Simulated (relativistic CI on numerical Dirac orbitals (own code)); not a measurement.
**Rn⁶⁺: q coefficients and field-shift factors**

These numbers are calculated, not measured: Dirac-Coulomb-Breit CI, KLI orbitals optimised for each configuration, derivatives by finite differences, unscaled Slater integrals, QED left out (own radial code, finite nucleus).

Configuration list (outside the closed core [Xe] 4f14 5d10): 6s², 6s6p, 6p², 6s6d, 5f², 6s6f, 6d², 6s5f. Levels of other configurations are missing.

With x = (α/α₀)² − 1 an excitation energy changes as ω = ω₀ + qx; K = 2q/ω₀ is the relative enhancement. Terms are leading LS components, so labels can repeat. The field-shift factor is F = δν/δ⟨r²⟩ for the transition from the lowest level.

Lowest level 6s² ¹S0.

| Level | ω₀ (cm⁻¹) | q (cm⁻¹) | F (GHz/fm²) |
| --- | --- | --- | --- |
| 6s6p ³P°0 | 95569 | 23380 | -244 |
| 6s6p ³P°1 | 105474 | 31500 | -248 |
| 6s6p ³P°2 | 145716 | 93150 | -271 |
| 6s6p ¹P°1 | 181567 | 82930 | -251 |
| 6p² ³P0 | 235381 | 59320 | -500 |
| 6p² ¹D2 | 271746 | 118200 | -484 |
| 6p² ³P1 | 272707 | 120200 | -523 |
| 6s5f ³F°2 | 298028 | 110900 | -265 |
| 6s5f ³F°3 | 298386 | 111000 | -264 |
| 6s5f ³F°4 | 298904 | 111100 | -264 |
| 6s6d ³D2 | 309262 | 122900 | -355 |
| 6s6d ³D1 | 309276 | 95830 | -261 |
| 6s5f ¹F°3 | 310601 | 112300 | -268 |
| 6s6d ³D2 | 313790 | 129000 | -357 |
| 6s6d ³D3 | 315838 | 102500 | -261 |
| 6p² ¹S0 | 343313 | 182000 | -535 |
| 6s6d ¹D2 | 345640 | 130300 | -381 |
| 6s6f ³F°2 | 466573 | 99070 | -250 |
| 6s6f ³F°3 | 466809 | 99220 | -250 |
| 6s6f ³F°4 | 467348 | 99620 | -250 |
| 6s6f ¹F°3 | 468477 | 100200 | -252 |
| 5f² ³H4 | 595520 | 225300 | -544 |
| 5f² ³H5 | 596185 | 225500 | -544 |

At this charge configurations can still be misplaced by up to about 7 % of their energy. Levels and lines within the n = 5 or 6 shells can be off by up to 10 % or somewhat more, and those that change n by about 2 %, since core polarisation is missing. Levels that differ in their count of f electrons can be misplaced by several ten thousand cm⁻¹, since the correlation energy of f electrons is missing or only estimated; rates across such gaps can be off by orders of magnitude.

Question: Which transition from the lowest level has the largest |K|?

Answer: 6s6p ³P°2 at 145716 cm⁻¹, K = 1.28.
